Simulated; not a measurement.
Reactions of C4H7F (`CC(C)=CF`).

Computed with an electronic-structure code on PBE0-D4/def2-TZVP structures; ΔE is electronic, products minus reactants. CCSD(T)/CBS adds triple-zeta CCSD(T) − MP2 to the extrapolated MP2 energy (def2 sets, frozen cores). This one scheme is used for every species. Double bonds are as drawn, so ΔE can hold a change between cis and trans. DFT in def2-TZVPP. B3LYP here is the variant with VWN-RPA as its local correlation; programs differ in this. def2 core potentials past Kr. For As, In, Se, Ti outer-core shells are correlated without core-valence functions, which leaves a few kJ/mol of doubt a bond. Scalar relativity is left out up to krypton. Each species was taken in one conformer, which may not be the lowest.

```tsv
reaction	PBE0-D4 (eV)	B2PLYP (eV)	B3LYP-D4 (eV)	CCSD(T)/CBS(def2) (eV)
`CC(C)=CF` + `NC(O)O` → `COC(N)O` + `C/C=C\F`	0.61	0.57	0.55	0.61
`CC(C)=CF` + `[F][Ti]([F])([SH])[Cl]` → `C[S][Ti]([F])([F])[Cl]` + `C/C=C\F`	0.19	0.17	0.16	0.16
`CC(C)=CF` + `[SiH3]N[AsH2]` → `CN([SiH3])[AsH2]` + `C/C=C\F`	0.54	0.54	0.51	0.54
`CC(C)=CF` + HCl → `C/C(Cl)=C/F` + CH₄	0.23	0.22	0.20	0.27
`CC(C)=CF` + HCl → `CC(C)=CCl` + H–F	-0.21	-0.16	-0.15	-0.27
`CC(C)=CF` + `BC` → `BC/C(C)=C\F` + CH₄	-0.10	-0.01	-0.01	-0.06
`CC(C)=CF` + `[Cl][InH][SeH]` → `C[Se][InH][Cl]` + `C/C=C\F`	0.20	0.18	0.16	0.17
```

Largest T1 diagnostic: 0.025, for `[F][Ti]([F])([SH])[Cl]`, so its coupled-cluster energy is less sure.

Wall-clock times of runs on species here (2 to 14 atoms): PBE0-D4/def2-TZVPP single point (17 runs), 0.15 to 4.3 s each on 2 to 4 threads, plus one NVIDIA H100 GPU for one of the runs; CCSD(T)/def2-TZVPP single point (17 runs), 0.25 s to 17 min each on 2 to 4 threads, plus one NVIDIA H100 GPU for 2 of the runs. They ran on various AMD EPYC, Arm Neoverse and Intel Xeon processors (where recorded). Some hosts and some GPUs were shared, and the program was a development build.
